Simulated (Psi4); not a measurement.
Ca, singlet.

Here is a job for Psi4.
```
memory 2 GB

molecule mol {
0 1
Ca    0.000000    0.000000    0.000000
}

set {
  basis cc-pvtz
  reference rks
  scf_type pk
  puream true
  d_convergence 1e-8
  dft_radial_points 99
  dft_spherical_points 590
}

energy('pbe0')
print_variables()
```

Problem. Predict the total energy from PBE0/cc-pVTZ (Psi4 1.11).

Solution. -677.3873 Eh

Problem. Estimate the number of basis functions that PBE0/cc-pVTZ returns for this input.

Solution. 43
